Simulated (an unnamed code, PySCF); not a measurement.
Gas-phase reaction (SMILES): N[Si](N)(N)Cl + O (H2O) -> N[Si](N)(N)O + Cl (HCl); water cleaves one Si-Cl bond, a model of a ligand-exchange step.

Structures are relaxed separately at B3LYP-D3(BJ)/def2-TZVP in the unnamed code, one conformer each, not searched for the lowest. Cores are frozen in the correlated levels unless marked. Spin-orbit coupling is left out. Non-relativistic. CBS(X,Y): correlation extrapolated as X^-3; Hartree-Fock from the larger set. Thermal terms are rigid-rotor harmonic-oscillator values from B3LYP-D3(BJ) frequencies (PySCF) at 298.15 K and 1 atm. 1 Eh = 627.5095 kcal/mol.

```
species        E, CCSD(T)/CBS(aug-cc-pV(T+d)Z,aug-cc-pV(Q+d)Z) (unnamed code) (Eh)  E, PBE/def2-TZVPD (unnamed code) (Eh)  H - E (Eh)  G - E (Eh)
-------------  -------------------------------------------------------------  -------------------------------  ----------  ----------
N[Si](N)(N)Cl                                                     -916.73333                       -917.28456     0.08978     0.04656
O (H2O)                                                            -76.37513                        -76.38111     0.02495     0.00353
N[Si](N)(N)O                                                      -532.73183                       -533.03606     0.10285     0.06339
Cl (HCl)                                                          -460.37804                       -460.62833     0.01000    -0.01120
```

### Question
Work out ΔE and ΔH, ΔG, ΔS and the equilibrium constant at 298.15 K at the first level, then ΔH at the second.

### Answer

1. ΔE = [(-532.73183) + (-460.37804)] - [(-916.73333) + (-76.37513)] = -0.00141 Eh = -0.9 kcal/mol at CCSD(T)/CBS(aug-cc-pV(T+d)Z,aug-cc-pV(Q+d)Z).
2. The terms H - E add up to -0.00188 Eh, so ΔH = (-0.00141 + (-0.00188))×627.5095 = -2.1 kcal/mol.
3. The terms G - E add up to 0.00210 Eh, so ΔG = 0.4 kcal/mol, and ΔS = (-0.00188 - (0.00210))×627509.5/298.15 = -8.4 cal/(mol K).
4. log10 K = -ΔG/(RT ln 10) = -0.3, with RT ln 10 = 1.3642 kcal/mol.
5. At PBE/def2-TZVPD the same steps give ΔE = 0.8 and ΔH = -0.4 kcal/mol, a shift of +1.7 from the first level.
6. With ΔG under 1 kcal/mol in size, these levels don't settle on which side the equilibrium lies.
7. These values are not checked against measurement here, since the tables used lack a sound gas-phase enthalpy of formation for at least one species.
